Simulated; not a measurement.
The numbers below are computed, except where a source is named.
Species: Ga17+. Configuration: [Ne] 3s2 3p2 (the NIST ground configuration). Level of theory: scalar-relativistic Kohn-Sham, OLYP, spin-polarised, spherical densities, finite nucleus; open shells are filled with parallel spins first; Fermi nuclear charge, rms radius 3.9973 fm (a radial shooting solver on a logarithmic mesh with Libxc functionals).

Unscreened Slater integrals over Kohn-Sham orbitals (hartree). They are taken over the spin-up orbitals.

F0(3p,3p): 1.6587
F2(3p,3p): 0.84202
F0(3p,3s): 1.6420
G1(3p,3s): 1.0784
F0(3p,2p): 2.2018
F2(3p,2p): 0.53197
G0(3p,2p): 0.21354
G2(3p,2p): 0.23102
F0(3p,2s): 2.1416
G1(3p,2s): 0.16764
F0(3s,3s): 1.6291
F0(3s,2p): 2.1369
G1(3s,2p): 0.21208
F0(3s,2s): 2.0944
G0(3s,2s): 0.16865
F0(2p,2p): 4.8460
F2(2p,2p): 2.2956
F0(2p,2s): 4.4507
G1(2p,2s): 2.5508
F0(2s,2s): 4.1978

Derived for the open shells (J is the average intra-shell exchange parameter used in DFT+U). 3p: J = F2/5 = 0.1684 hartree; in LS coupling 1D lies 6 F2/25 = 0.2021 hartree above 3P.

The calculation behind this took 0.1 s of wall time on one thread (processor not recorded).
